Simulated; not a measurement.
Charge is removed step by step from the 6s level of Fm, starting from [Rn] 5f12 7s2. All-electron calculation, scalar-relativistic Kohn-Sham, PBE, spin-unpolarised, spherical densities, finite nucleus; Fermi nuclear charge, rms radius 5.89 fm (estimated from 0.836 A^(1/3) + 0.57 fm). Program: a radial shooting solver on a logarithmic mesh with Libxc functionals.

| removed (e) | E - E(0) (eV) | eigenvalue (eV) | E minus straight line (eV) |
|---|---|---|---|
| 0 | 0.000 | -59.793 | 0.000 |
| 0.25 | 15.277 | -62.632 | -1.122 |
| 0.5 | 31.282 | -65.610 | -1.516 |
| 0.75 | 48.046 | -68.702 | -1.151 |
| 1 | 65.596 | -71.894 | 0.000 |

Removing the whole electron costs 65.596 eV by Delta-SCF, against 59.793 eV from minus the eigenvalue at the starting occupation. Slater's transition state (half an electron removed) gives 65.610 eV. Integrating minus the eigenvalue over the occupation (Janak's theorem) gives 65.687 eV. In this scalar-relativistic scheme the density is built from large components alone, so the theorem holds only approximately. The mean slope of the eigenvalue, de/dn, is 12.1 eV per electron.

Timing: 5 timed runs behind this took 0.2 to 0.21 s of wall time each (median 0.2 s), on one thread (processor not recorded).
